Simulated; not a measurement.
Values are calculated unless marked as measured or tabulated.
Ho, configuration [Kr] 4d10 4f11 5s1 5p6 6s2 5d1 (not the ground configuration). Code: a radial shooting solver on a logarithmic mesh with Libxc functionals. Model: Dirac Kohn-Sham, PBE, spin-unpolarised, spherical densities, point nucleus; open shells fill j = l - 1/2 first.

Normalised radial functions P(r) = r R(r) (large component), r in bohr:

```
   r/bohr * 4f5/2 (the largest magnitude, 1.11, reaches the edge; | marks zero)
 0.001382 *
 0.001622 *
 0.001888 *
 0.002198 *
 0.002579 *
 0.003003 *
 0.003496 *
  0.00407 *
 0.004776 *
  0.00556 *
 0.006472 *
 0.007595 *
 0.008842 *
  0.01029 *
  0.01208 *
  0.01406 *
  0.01637 *
  0.01921 *
  0.02237 *
  0.02604 *
  0.03056 *
  0.03557 *
  0.04141 *
   0.0486 |*
  0.05657 |*
  0.06586 |*
  0.07729 | *
  0.08998 |   *
   0.1047 |    *
   0.1219 |       *
   0.1431 |           *
   0.1666 |               *
   0.1939 |                     *
   0.2276 |                           *
   0.2649 |                                  *
   0.3084 |                                         *
    0.362 |                                               *
   0.4214 |                                                    *
   0.4906 |                                                      *
   0.5757 |                                                      *
   0.6702 |                                                   *
   0.7802 |                                               *
   0.9156 |                                        *
    1.066 |                                  *
    1.241 |                            *
    1.456 |                     *
    1.695 |                *
    1.973 |           *
    2.316 |        *
    2.696 |     *
    3.139 |   *
    3.654 | *
    4.288 |*
    4.992 |*
    5.811 *
    6.819 *
    7.939 *
    9.242 *
    10.85 *
    12.63 *
```

4f5/2: eigenvalue -7.385 eV, 0 radial nodes, <r> = 0.820 bohr, 90 % of the charge inside 1.42 bohr.

Run time: the run behind this took 0.2 s of wall time on one thread of Arm Neoverse V2. The host was shared with other jobs.
